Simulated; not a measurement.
The numbers below are computed, except where a source is named.
Initial-state core-level shifts of neutral roentgenium when its valence configuration changes from [Rn] 5f14 6d10 7s1. Code: a radial shooting solver on a logarithmic mesh with Libxc functionals. Model: scalar-relativistic Kohn-Sham, r2SCAN, spin-unpolarised, spherical densities, finite nucleus; meta-GGA in the generalised Kohn-Sham scheme; Fermi nuclear charge, rms radius 6.05 fm (estimated from 0.836 A^(1/3) + 0.57 fm). Shifts are changes of the shell-averaged eigenvalues in eV (positive: less bound); the change of the density at the nucleus, which sets a Mossbauer isomer shift, is in e/bohr^3, on a base of 3.695e+07.

| valence | 2s | 4p | 5p | 6s | density at nucleus |
|---|---|---|---|---|---|
| 5f13 6d10 7s2 | -10.560 | -10.948 | -9.741 | -5.848 | +2462 |
| 5f14 6d9 7s2 | -1.843 | -1.813 | -1.794 | -1.772 | +1665 |
| 5f14 6d10 7p1 | -2.681 | -2.702 | -2.715 | -2.726 | -1519 |
| 5f13 6d10 7s1 7p1 | -13.355 | -13.761 | -12.565 | -8.679 | +920 |
| 5f14 6d9 7s1 7p1 | -4.545 | -4.532 | -4.523 | -4.506 | +182 |
| 5f12.5 6d10 7s1 7p1.5 | -20.083 | -20.683 | -18.835 | -12.946 | +1389 |
| 5f13 6d9 7s1 7p2 | -17.762 | -18.136 | -16.914 | -12.971 | +1104 |
| 5f14 6d9 7p2 | -6.788 | -6.791 | -6.793 | -6.778 | -1487 |
| 5f13 6d9 7p3 | -19.884 | -20.274 | -19.059 | -15.112 | -768 |

Run times: 10 timed runs behind this needed 0.17 to 0.18 s of wall time each (median 0.17 s), on one thread (processor not recorded).
